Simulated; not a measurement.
Species: neutral beryllium. Configuration: [He] 2s2 (the NIST ground configuration).

Method: scalar-relativistic Kohn-Sham, PBEsol, spin-polarised, spherical densities, point nucleus; computed with a radial shooting solver on a logarithmic mesh with Libxc functionals.

Energy parts (eV):
part                    energy
total                 -395.522
kinetic                393.346
electron-nucleus      -912.123
Hartree                194.339
exchange-correlation   -71.085

Orbitals (lengths in bohr, moments of r in powers of bohr; <r^-3> diverges for s and p1/2; r(max) is where P^2 peaks; r(90%) holds 90 % of the orbital's charge):
orbital,occ.,eigenvalue (eV),r(max),<r^-3>,r(90%),<r>
1s,2,-105.4543,0.2673,-,0.761,0.4221
2s,2,-5.5433,2.054,-,4.15,2.615

The highest occupied level is 2s at -5.543 eV. The density falls to 0.001 e/bohr^3 at r = 4.14 bohr.

Time and hardware: the run behind this took 0.08 s (wall time) on one thread (processor not recorded).
